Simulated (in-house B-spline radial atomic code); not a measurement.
**Ionising Rn with different functionals**

Computed with an all-electron radial atomic-structure program (B-spline basis): four-component Dirac-Coulomb Hamiltonian, Fermi nucleus of rms radius 5.6915 fm, spin-restricted, spherical fractional occupations for the functionals. The ionisation energy is the difference of two self-consistent energies, [Xe] 4f14 5d10 6s2 6p6 → [Xe] 4f14 5d10 6s2 6p5, without Breit or QED terms; ε is the level of the shell that loses the electron (mean over j). The electron is taken from both j subshells in proportion to 2j + 1, so the result is a j average, not the step between ground levels.

Hybrids are left out here: with spherical fractional occupations of an open shell their exact exchange keeps a self-interaction that integer-occupation calculations don't have.

```json
{"method": "LDA VWN5", "rung": "LDA", "ΔSCF (eV)": "12.21", "-ε(6p) (eV)": "8.16"}
{"method": "relativistic LDA", "rung": "LDA", "ΔSCF (eV)": "12.20", "-ε(6p) (eV)": "8.15"}
{"method": "LDA PW92", "rung": "LDA", "ΔSCF (eV)": "12.21", "-ε(6p) (eV)": "8.16"}
{"method": "LDA exchange-only", "rung": "LDA", "ΔSCF (eV)": "10.99", "-ε(6p) (eV)": "7.00"}
{"method": "PBE", "rung": "GGA", "ΔSCF (eV)": "12.01", "-ε(6p) (eV)": "7.97"}
{"method": "PBEsol", "rung": "GGA", "ΔSCF (eV)": "12.04", "-ε(6p) (eV)": "8.00"}
{"method": "BLYP", "rung": "GGA", "ΔSCF (eV)": "11.84", "-ε(6p) (eV)": "7.81"}
{"method": "RPBE", "rung": "GGA", "ΔSCF (eV)": "11.96", "-ε(6p) (eV)": "7.93"}
{"method": "PW91", "rung": "GGA", "ΔSCF (eV)": "12.07", "-ε(6p) (eV)": "8.03"}
{"method": "BP86", "rung": "GGA", "ΔSCF (eV)": "?", "-ε(6p) (eV)": "?"}
{"method": "AM05", "rung": "GGA", "ΔSCF (eV)": "?", "-ε(6p) (eV)": "?"}
{"method": "OLYP", "rung": "GGA", "ΔSCF (eV)": "11.88", "-ε(6p) (eV)": "7.83"}
```

(1) What does BP86 give?

(2) What does AM05 give?

(3) How do they compare with the NIST value?

## Answers

(1) ΔSCF 12.13 eV, and -ε(6p) = 8.09 eV.

(2) ΔSCF 12.01 eV, and -ε(6p) = 7.96 eV.

(3) NIST lists 10.748 eV (measured, ground level to ground level). Errors run from +0.24 to +1.46 eV. The correlated functionals all miss on the same side by more than they spread, so the cause is common to them (Breit-QED terms, spin polarisation, the choice among j levels, multiplet and fine-structure energies, or a listed next ion that isn't the cheapest removal here) and closeness doesn't rank the functionals.

Time and hardware: 12 timed runs behind this needed 2 to 2.2 s of wall time each (median 2.1 s), on one thread (processor not recorded).
